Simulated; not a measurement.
Tl3+, 78 electrons, occupied as [Kr] 4d10 4f14 5s1 5p6 5d10 6d1 (not the ground configuration).

Calculated with a radial shooting solver on a logarithmic mesh with Libxc functionals: scalar-relativistic Kohn-Sham, PBE, spin-polarised, spherical densities, finite nucleus; open shells are filled with parallel spins first (spin-orbit coupling, left out, can overturn this in heavy ions); Fermi nuclear charge, rms radius 5.4759 fm.

Energy parts (eV):
total: -550571.28
kinetic: 619702.63
electron-nucleus: -1369512.66
Hartree: 209491.01
exchange-correlation: -10252.26

Orbitals (lengths in bohr, moments of r in powers of bohr; <r^-3> diverges for s and p1/2):
| orbital | occ. | eigenvalue (eV) | <r^-3> | <1/r> | <r^4> |
|---|---|---|---|---|---|
| 1s up | 1 | -85625.08 | - | 99.39 | 3.759e-07 |
| 1s down | 1 | -85624.86 | - | 99.39 | 3.759e-07 |
| 2s up | 1 | -15282.08 | - | 23.33 | 0.00005452 |
| 2s down | 1 | -15281.92 | - | 23.33 | 0.00005452 |
| 2p up | 3 | -13155.10 | 28140 | 20.59 | 0.00004488 |
| 2p down | 3 | -13154.95 | 28140 | 20.59 | 0.00004488 |
| 3s up | 1 | -3680.510 | - | 8.650 | 0.001960 |
| 3s down | 1 | -3680.364 | - | 8.650 | 0.001960 |
| 3p up | 3 | -3067.959 | 6498 | 7.850 | 0.002176 |
| 3p down | 3 | -3067.810 | 6498 | 7.850 | 0.002175 |
| 3d up | 5 | -2431.939 | 795.3 | 7.374 | 0.001671 |
| 3d down | 5 | -2431.787 | 795.3 | 7.374 | 0.001671 |
| 4s up | 1 | -854.7899 | - | 3.719 | 0.04315 |
| 4s down | 1 | -854.5332 | - | 3.720 | 0.04312 |
| 4p up | 3 | -653.8784 | 1586 | 3.349 | 0.05783 |
| 4p down | 3 | -653.5969 | 1587 | 3.350 | 0.05774 |
| 4d up | 5 | -417.9523 | 171.1 | 3.009 | 0.07837 |
| 4d down | 5 | -417.6038 | 171.3 | 3.010 | 0.07813 |
| 4f up | 7 | -156.8298 | 34.25 | 2.609 | 0.1343 |
| 4f down | 7 | -156.3827 | 34.32 | 2.612 | 0.1334 |
| 5s up | 1 | -172.1601 | - | 1.562 | 1.035 |
| 5s down | 0 | -170.9196 | - | 1.561 | 1.042 |
| 5p up | 3 | -116.4840 | 295.0 | 1.342 | 1.817 |
| 5p down | 3 | -115.4123 | 292.8 | 1.338 | 1.839 |
| 5d up | 5 | -53.2850 | 21.24 | 1.017 | 5.817 |
| 5d down | 5 | -52.5899 | 20.88 | 1.011 | 5.899 |
| 6d up | 1 | -16.8818 | 2.411 | 0.3432 | 317.6 |

The highest occupied level is 6d up at -16.882 eV. The configuration is held as typed, so some empty levels lie below it. Summed over all electrons, <r^2> = 49.45 bohr^2, which gives a Langevin (diamagnetic) susceptibility term of -39.2 x 10^-6 cm^3/mol. The spin density at the nucleus is 2013 e/bohr^3 (1s 6, 2s 2, 3s 1, 4s 0, 5s 2004). Spin moment in Bohr magnetons: 2.

The run behind this took 0.31 s of wall time on one thread (processor not recorded).
